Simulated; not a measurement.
Lv, configuration [Rn] 5f14 6d10 7s2 7p4 (a chosen configuration; the ground configuration is not known). Calculated with a radial shooting solver on a logarithmic mesh with Libxc functionals: Dirac Kohn-Sham, PBE, spin-unpolarised, spherical densities, finite nucleus; open shells are shared between the two j in proportion to 2j + 1; Fermi nuclear charge, rms radius 6.12 fm (estimated from 0.836 A^(1/3) + 0.57 fm).

Unscreened Slater integrals over Kohn-Sham orbitals (eV). Large and small components are both included.

integral,value
"F0(7p3/2,7p3/2)",7.3340
"F2(7p3/2,7p3/2)",3.9029
"F0(7p3/2,7p1/2)",8.4357
"G2(7p3/2,7p1/2)",3.5196
"F0(7p3/2,7s1/2)",8.7969
"G1(7p3/2,7s1/2)",3.3855
"F0(7p3/2,6d5/2)",9.1765
"F2(7p3/2,6d5/2)",2.8262
"G1(7p3/2,6d5/2)",1.0563
"G3(7p3/2,6d5/2)",0.87757
"F0(7p1/2,7p1/2)",10.494
"F0(7p1/2,7s1/2)",11.324
"G1(7p1/2,7s1/2)",7.5794
"F0(7p1/2,6d5/2)",12.345
"G3(7p1/2,6d5/2)",2.8278
"F0(7s1/2,7s1/2)",12.436
"F0(7s1/2,6d5/2)",13.958
"G2(7s1/2,6d5/2)",4.9126
"F0(6d5/2,6d5/2)",16.884
"F2(6d5/2,6d5/2)",9.0599
"F4(6d5/2,6d5/2)",6.1300

Time and hardware: the run behind this needed 3.8 s on one thread (processor not recorded).
